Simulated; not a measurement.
Reaction (formal exchange of groups at the Si–N bond): `N[SiH]1BO1` + `C=CCCO` → `OC[SiH]1BO1` + `C=CCN`

Program: an electronic-structure code. Geometries: PBE0-D4/def2-TZVP. ΔE: electronic, gas phase. CCSD(T)/CBS is the MP2 limit (def2-TZVPP, def2-QZVPP) plus CCSD(T) − MP2 in def2-TZVPP, frozen cores. DFT in def2-TZVPP. B3LYP here is the variant with VWN-RPA as its local correlation; programs differ in this. Each species was taken in one conformer, which may not be the lowest.

`N[SiH]1BO1`:

Cartesian coordinates in Å:
```
N -0.871 -0.909 -0.858
Si 0.197 -0.367 0.338
B 0.406 1.407 0.953
O 1.244 0.990 -0.016
H -0.676 -1.707 -1.440
H -1.642 -0.360 -1.196
H 1.028 -1.523 0.734
H 0.314 2.469 1.486
```

`C=CCCO`:

Cartesian coordinates in Å:
```
C -1.587 -0.646 -0.241
C -0.407 -0.786 -0.834
C 0.804 0.069 -0.621
C 0.746 0.968 0.598
O 0.720 0.243 1.807
H -2.409 -1.314 -0.470
H -1.790 0.140 0.479
H -0.287 -1.593 -1.554
H 1.685 -0.578 -0.541
H 0.966 0.682 -1.518
H -0.115 1.649 0.526
H 1.643 1.590 0.637
H 0.031 -0.424 1.733
```

`OC[SiH]1BO1`:

Z-matrix (Å, degrees):
```
C
Si 1 1.884
O 1 1.420 2 111.5
H 1 1.094 2 109.9 3 117.9
H 1 1.099 2 110.2 3 -124.9
O 2 1.761 1 108.6 3 67.0
B 2 1.904 1 124.2 3 111.8
H 2 1.484 1 110.8 3 -53.8
H 3 0.961 1 108.5 2 -60.0
H 7 1.190 2 165.9 1 99.4
```

`C=CCN`:

```xyz
11

C     1.734   -0.585    0.340
C     0.430   -0.667    0.124
C    -0.406    0.408   -0.488
N    -1.517    0.764    0.390
H     2.292   -1.408    0.770
H     2.292    0.313    0.093
H    -0.096   -1.583    0.390
H    -0.734    0.065   -1.484
H     0.210    1.297   -0.646
H    -2.114    1.446   -0.062
H    -2.092   -0.050    0.572
```

| level | ΔE (kcal/mol) | difference from CCSD(T)/CBS |
| --- | --- | --- |
| PBE-D4 | 29.3 | -3.8 |
| r2SCAN-D4 | 32.1 | -1.0 |
| PBE0-D4 | 31.3 | -1.8 |
| B3LYP-D4 | 31.3 | -1.8 |
| ωB97X-V | 32.4 | -0.7 |
| ωB97M-V | 32.7 | -0.4 |
| B2PLYP | 32.2 | -0.9 |
| PBE | 28.9 | -4.2 |
| r2SCAN | 32.0 | -1.1 |
| PBE0 | 31.0 | -2.1 |
| B3LYP | 30.6 | -2.5 |
| HF/def2-TZVPP | 33.6 | 0.5 |
| MP2/def2-TZVPP | 34.5 | 1.4 |
| SCS-MP2/def2-TZVPP | 33.5 | 0.4 |
| CCSD/def2-TZVPP | 33.0 | -0.1 |
| CCSD(T)/def2-TZVPP | 32.7 | -0.4 |
| HF/def2-QZVPP | 33.6 | 0.5 |
| MP2/def2-QZVPP | 34.7 | 1.6 |
| SCS-MP2/def2-QZVPP | 33.7 | 0.6 |
| HF/CBS(def2) | 33.6 | 0.5 |
| MP2/CBS(def2) | 34.8 | 1.7 |
| CCSD/CBS(def2) | 33.4 | 0.3 |
| CCSD(T)/CBS | 33.1 | 0 |

Largest T1 diagnostic among the species: 0.015.

From PBE to PBE0 (25 % exact exchange), in def2-TZVPP and without D4, ΔE moves by +2.1 kcal/mol.

CCSD(T)/CBS has its own doubt, a few kJ/mol and more with outer-core shells, so smaller differences from it don't rank the levels.

Wall times of runs on species here (8 to 13 atoms): PBE-D4/def2-TZVPP single point (4 runs), 2 to 2.9 s each; B3LYP-D4/def2-TZVPP single point (4 runs), 3.1 to 4.6 s each; wB97X-V/def2-TZVPP single point (4 runs), 5.5 to 8 s each; wB97M-V/def2-TZVPP single point (4 runs), 7 to 12 s each; PBE0-D4/def2-TZVP relaxation (4 runs), 14 to 48 s each; CCSD(T)/def2-TZVPP single point (4 runs), 35 s to 3.7 min each. They ran on 2 to 4 threads of AMD EPYC 7B13 or Arm Neoverse V1 (where recorded). Some hosts were shared with other jobs. The program was a development build.
